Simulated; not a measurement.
Task: The mean radii <r> (bohr) of the occupied orbitals of an atom or ion are listed with their occupations. Method: scalar-relativistic Kohn-Sham, SOGGA, spin-polarised, spherical densities, finite nucleus; Fermi nuclear charge, rms radius of each element as measured or else 0.836 A^(1/3) + 0.57 fm; computed with a radial shooting solver on a logarithmic mesh with Libxc functionals.

orbital  occ.      <r>
1s up       1  0.01554
1s down     1  0.01554
2s up       1  0.06541
2s down     1  0.06541
2p up       3  0.05968
2p down     3  0.05968
3s up       1   0.1688
3s down     1   0.1688
3p up       3   0.1711
3p down     3   0.1711
3d up       5   0.1551
3d down     5   0.1551
4s up       1   0.3702
4s down     1   0.3702
4p up       3   0.3955
4p down     3   0.3955
4d up       5   0.4144
4d down     5   0.4144
4f up       7   0.4291
4f down     7   0.4290
5s up       1   0.8094
5s down     1   0.8094
5p up       3   0.9211
5p down     3   0.9203
5d up       5    1.178
5d down     5    1.167
6s up       1    2.025
6s down     1    1.998
6p up       3    2.599

Name the element and its charge. Open shells, if any, are filled with parallel spins first.

Result: Z = 84, polonium, charge +1: Po+ in [Hg] 6p3. The 1s radius gives Z: for a bare nucleus <r> = (2 gamma + 1)/(2Z) with gamma = sqrt(1 - (Z/c)^2), 0.01536 bohr for Z = 84, and screening makes it slightly larger (0.01554 here). The occupations add up to 83, and the charge is Z minus that.

The run behind this needed 0.33 s on one thread (processor not recorded).
